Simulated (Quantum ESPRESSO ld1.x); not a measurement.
Input file for ld1.x (Quantum ESPRESSO 7.5):

```
 &input
    atom='At',
    iswitch=1,
    rel=1,
    lsd=1,
    dft='SLA-VWN',
    config='[Ar] 3d10 4s1 4s0.5 4p6 4d10 4f14 5s2 5p6 5d10 6s2 6p5',
    verbosity='high',
    prefix='ld1',
    max_out_wfc=37,
    file_charge='ld1.rho',
 /
```

Command: `OMP_NUM_THREADS=1 ld1.x < ld1.in > ld1.out`

Standard output:

```
     Program LD1 v.7.5 starts

     --------------------------- All-electron run ----------------------------

     scalar relativistic calculation

     atomic number is 85.00
     dft =SLA-VWN   lsd =1 sic =0 latt =0  beta=0.20 tr2=1.0E-14
     Exchange-correlation= SLA-VWN
                           (   1   2   0   0   0   0   0)
     mesh =2131 r(mesh) =  99.22091 a.u. xmin = -8.00 dx = 0.00800
     1 Ry =  13.60569312 eV, c = 137.03599908

     n l     nl                  e(Ry)          e(Ha)          e(eV)
     1 0     1S 1( 1.00)   -7048.182536530   -3524.091268265 -95895.4086669
     2 0     2S 1( 1.00)   -1279.122919787    -639.561459893 -17403.3539132
     2 1     2P 1( 3.00)   -1088.204208009    -544.102104005 -14805.7725093
     3 0     3S 1( 1.00)    -313.135182471    -156.567591235  -4260.4211987
     3 1     3P 1( 3.00)    -258.993354792    -129.496677396  -3523.7841062
     3 2     3D 1( 5.00)    -206.319771665    -103.159885833  -2807.1234985
     4 0     4S 1( 1.00)     -74.626040253     -37.313020127  -1015.3390027
     4 0     4S 2( 0.50)     -74.555288738     -37.277644369  -1014.3763793
     4 1     4P 1( 3.00)     -56.858915407     -28.429457703   -773.6049543
     4 2     4D 1( 5.00)     -37.115005961     -18.557502981   -504.9753814
     4 3     4F 1( 7.00)     -15.513988267      -7.756994134   -211.0785635
     5 0     5S 1( 1.00)     -14.468822075      -7.234411038   -196.8583530
     5 1     5P 1( 3.00)      -9.268389958      -4.634194979   -126.1028695
     5 2     5D 1( 5.00)      -3.498809255      -1.749404627    -47.6037250
     6 0     6S 1( 1.00)      -1.851224256      -0.925612128    -25.1871891
     6 1     6P 1( 3.00)      -0.845641964      -0.422820982    -11.5055451
     1 0     1S 2( 1.00)   -7048.131407754   -3524.065703877 -95894.7130244
     2 0     2S 2( 1.00)   -1279.092294266    -639.546147133 -17402.9372318
     2 1     2P 2( 3.00)   -1088.174631367    -544.087315683 -14805.3700986
     3 0     3S 2( 1.00)    -313.101529531    -156.550764766  -4259.9633271
     3 1     3P 2( 3.00)    -258.959346545    -129.479673273  -3523.3214004
     3 2     3D 2( 5.00)    -206.286939635    -103.143469818  -2806.6767960
     4 1     4P 2( 3.00)     -56.792721845     -28.396360922   -772.7043450
     4 2     4D 2( 5.00)     -37.053546338     -18.526773169   -504.1391806
     4 3     4F 2( 7.00)     -15.458381822      -7.729190911   -210.3219992
     5 0     5S 2( 1.00)     -14.453340064      -7.226670032   -196.6477095
     5 1     5P 2( 3.00)      -9.255027915      -4.627513958   -125.9210697
     5 2     5D 2( 5.00)      -3.484001295      -1.742000647    -47.4022525
     6 0     6S 2( 1.00)      -1.814680702      -0.907340351    -24.6899887
     6 1     6P 2( 2.00)      -0.807384047      -0.403692023    -10.9850196

     final scf error:  5.3E-15 reached in  26 iterations

     Etot =  -45675.066586 Ry,  -22837.533293 Ha, -621440.939342 eV
     Total magnetization:    1.50 Bohr mag.

     Ekin =   52199.367627 Ry,   26099.683814 Ha,  710208.577149 eV
     Encl = -114419.642909 Ry,  -57209.821455 Ha,-1556758.548664 eV
     Eh   =   17341.577418 Ry,    8670.788709 Ha,  235944.180619 eV
     Exc  =    -796.368722 Ry,    -398.184361 Ha,  -10835.148447 eV

     normalization and overlap integrals

     s(1S/1S) =  1.000000  <r> =   0.0153  <r2> =    0.0003  r(max) =   0.0093
     s(1S/2S) = -0.044525
     s(1S/3S) = -0.019524
     s(1S/4S) = -0.009802
     s(1S/5S) = -0.004697
     s(1S/6S) = -0.001852
     s(2S/2S) =  1.000000  <r> =   0.0643  <r2> =    0.0049  r(max) =   0.0542
     s(2S/3S) = -0.012691
     s(2S/4S) = -0.006065
     s(2S/5S) = -0.002874
     s(2S/6S) = -0.001131
     s(2P/2P) =  1.000000  <r> =   0.0588  <r2> =    0.0042  r(max) =   0.0455
     s(2P/3P) = -0.009772
     s(2P/4P) = -0.004439
     s(2P/5P) = -0.001981
     s(2P/6P) = -0.000654
     s(3S/3S) =  1.000000  <r> =   0.1660  <r2> =    0.0315  r(max) =   0.1534
     s(3S/4S) = -0.004463
     s(3S/5S) = -0.002037
     s(3S/6S) = -0.000796
     s(3P/3P) =  1.000000  <r> =   0.1685  <r2> =    0.0330  r(max) =   0.1546
     s(3P/4P) = -0.003714
     s(3P/5P) = -0.001597
     s(3P/6P) = -0.000524
     s(3D/3D) =  1.000000  <r> =   0.1528  <r2> =    0.0273  r(max) =   0.1256
     s(3D/4D) = -0.002729
     s(3D/5D) = -0.000982
     s(4S/4S) =  1.000000  <r> =   0.3629  <r2> =    0.1486  r(max) =   0.3442
     s(4S/5S) = -0.001462
     s(4S/6S) = -0.000559
     s(4S/4S) =  1.000000  <r> =   0.3629  <r2> =    0.1486  r(max) =   0.3442
     s(4S/1S) = -0.009801
     s(4S/2S) = -0.006064
     s(4S/3S) = -0.004462
     s(4S/5S) = -0.001462
     s(4S/6S) = -0.000561
     s(4P/4P) =  1.000000  <r> =   0.3879  <r2> =    0.1708  r(max) =   0.3640
     s(4P/5P) = -0.001169
     s(4P/6P) = -0.000376
     s(4D/4D) =  1.000000  <r> =   0.4052  <r2> =    0.1892  r(max) =   0.3669
     s(4D/5D) = -0.000795
     s(4F/4F) =  1.000000  <r> =   0.4143  <r2> =    0.2033  r(max) =   0.3254
     s(5S/5S) =  1.000000  <r> =   0.7825  <r2> =    0.6851  r(max) =   0.7300
     s(5S/6S) = -0.000350
     s(5P/5P) =  1.000000  <r> =   0.8864  <r2> =    0.8841  r(max) =   0.8166
     s(5P/6P) = -0.000228
     s(5D/5D) =  1.000000  <r> =   1.1026  <r2> =    1.3941  r(max) =   0.9506
     s(6S/6S) =  1.000000  <r> =   1.8982  <r2> =    4.0510  r(max) =   1.6776
     s(6P/6P) =  1.000000  <r> =   2.4718  <r2> =    6.9537  r(max) =   2.0988
     s(1S/1S) =  1.000000  <r> =   0.0153  <r2> =    0.0003  r(max) =   0.0093
     s(1S/2S) = -0.044524
     s(1S/3S) = -0.019523
     s(1S/5S) = -0.004695
     s(1S/6S) = -0.001859
     s(2S/2S) =  1.000000  <r> =   0.0643  <r2> =    0.0049  r(max) =   0.0542
     s(2S/3S) = -0.012691
     s(2S/5S) = -0.002873
     s(2S/6S) = -0.001135
     s(2P/2P) =  1.000000  <r> =   0.0588  <r2> =    0.0042  r(max) =   0.0455
     s(2P/3P) = -0.009772
     s(2P/4P) = -0.004438
     s(2P/5P) = -0.001981
     s(2P/6P) = -0.000652
     s(3S/3S) =  1.000000  <r> =   0.1660  <r2> =    0.0315  r(max) =   0.1534
     s(3S/5S) = -0.002036
     s(3S/6S) = -0.000799
     s(3P/3P) =  1.000000  <r> =   0.1685  <r2> =    0.0330  r(max) =   0.1546
     s(3P/4P) = -0.003714
     s(3P/5P) = -0.001597
     s(3P/6P) = -0.000522
     s(3D/3D) =  1.000000  <r> =   0.1528  <r2> =    0.0273  r(max) =   0.1256
     s(3D/4D) = -0.002728
     s(3D/5D) = -0.000983
     s(4P/4P) =  1.000000  <r> =   0.3880  <r2> =    0.1709  r(max) =   0.3640
     s(4P/5P) = -0.001169
     s(4P/6P) = -0.000375
     s(4D/4D) =  1.000000  <r> =   0.4053  <r2> =    0.1893  r(max) =   0.3669
     s(4D/5D) = -0.000796
     s(4F/4F) =  1.000000  <r> =   0.4146  <r2> =    0.2036  r(max) =   0.3254
     s(5S/5S) =  1.000000  <r> =   0.7827  <r2> =    0.6855  r(max) =   0.7300
     s(5S/6S) = -0.000352
     s(5P/5P) =  1.000000  <r> =   0.8865  <r2> =    0.8841  r(max) =   0.8166
     s(5P/6P) = -0.000227
     s(5D/5D) =  1.000000  <r> =   1.1013  <r2> =    1.3901  r(max) =   0.9506
     s(6S/6S) =  1.000000  <r> =   1.8959  <r2> =    4.0439  r(max) =   1.6776
     s(6P/6P) =  1.000000  <r> =   2.4858  <r2> =    7.0486  r(max) =   2.0988

     ------------------------ End of All-electron run ------------------------
```

Run on one thread of a shared host, so times are rough (Intel(R) Xeon(R) Processor @ 2.60GHz): 0.94 s of CPU time, 0.97 s wall, 26 iterations on 2131 mesh points.
